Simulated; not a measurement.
Lu V, configuration [Xe] 4f12 6s1 (not the ground configuration). Calculated with a radial shooting solver on a logarithmic mesh with Libxc functionals: Dirac Kohn-Sham, PBE, spin-unpolarised, spherical densities, point nucleus; open shells fill j = l - 1/2 first.

Spin-orbit splittings of the eigenvalues, e(l+1/2) - e(l-1/2), with zeta = 2 splitting/(2l+1) and mean radii in bohr:

\begin{tabular}{lrrrrr}
shell & occ. & splitting (eV) & zeta (eV) & <r> j=l-1/2 & <r> j=l+1/2 \\ \hline
2p & 6 & 1117 & 745.0 & 0.06741 & 0.07502 \\
3p & 6 & 238.3 & 158.9 & 0.2020 & 0.2162 \\
3d & 10 & 52.00 & 20.80 & 0.1899 & 0.1943 \\
4p & 6 & 54.64 & 36.43 & 0.4835 & 0.5156 \\
4d & 10 & 10.05 & 4.020 & 0.5368 & 0.5479 \\
4f & 12 & 1.691 & 0.4832 & 0.6527 & 0.6619 \\
5p & 6 & 8.296 & 5.530 & 1.228 & 1.314 \\
5d & 0 & 0.9245 & 0.3698 & 1.708 & 1.743 \\
6p & 0 & 1.619 & 1.079 & 2.875 & 3.022 \\
\end{tabular}

The calculation behind this needed 0.25 s on one thread (processor not recorded).
